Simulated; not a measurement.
The numbers below are computed, except where a source is named.
Species: O6+. Configuration: [He].

Code: a radial shooting solver on a logarithmic mesh with Libxc functionals. Model: scalar-relativistic Kohn-Sham, SCAN, spin-polarised, spherical densities, finite nucleus; meta-GGA in the generalised Kohn-Sham scheme; Fermi nuclear charge, rms radius 2.6991 fm.

Energy parts (eV):
part                     energy
total                 -1611.145
kinetic                1612.631
electron-nucleus      -3352.497
Hartree                 260.089
exchange-correlation   -131.368

Orbitals (lengths in bohr, moments of r in powers of bohr; r(90%) holds 90 % of the orbital's charge):
orbital  occ.  eigenvalue (eV)  <1/r>     <r^4>  r(90%)
1s          2        -697.6040  7.700  0.006953   0.352

The highest occupied level is 1s at -697.60 eV. The density falls to 0.001 e/bohr^3 at r = 0.84 bohr. For comparison, the ionisation energy in NIST's Atomic Spectra Database is 739.33 eV (theoretical). In exact Kohn-Sham theory the highest level is minus the ionisation energy, but local and semilocal functionals leave it too shallow, through self-interaction and a potential that decays too fast; potentials with the right tail come closer. Summed over all electrons, <r^2> = 0.1041 bohr^2, which gives a Langevin (diamagnetic) susceptibility term of -0.0825 x 10^-6 cm^3/mol.

The calculation behind this took 0.04 s on one thread (processor not recorded).
